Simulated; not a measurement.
Values are calculated unless marked as measured or tabulated.
Species: the berkelium ion Bk40+. Configuration: [Kr] 4d10 4f11. Code: a radial shooting solver on a logarithmic mesh with Libxc functionals. Model: scalar-relativistic Kohn-Sham, exchange-only LDA, spin-polarised, spherical densities, point nucleus; open shells are filled with parallel spins first (spin-orbit coupling, left out, can overturn this in heavy ions).

X-ray form factor f0, the Fourier transform of the density (f0(0) = 57):

sin(theta)/lambda (1/angstrom),f0 (electrons)
0.05,56.936
0.1,56.743
0.15,56.424
0.2,55.982
0.25,55.421
0.3,54.747
0.4,53.083
0.5,51.052
0.6,48.725
0.8,43.492
1,37.993
1.25,31.518
1.5,26.071
2,18.845

Run time: the calculation behind this needed 0.21 s on one thread (processor not recorded).
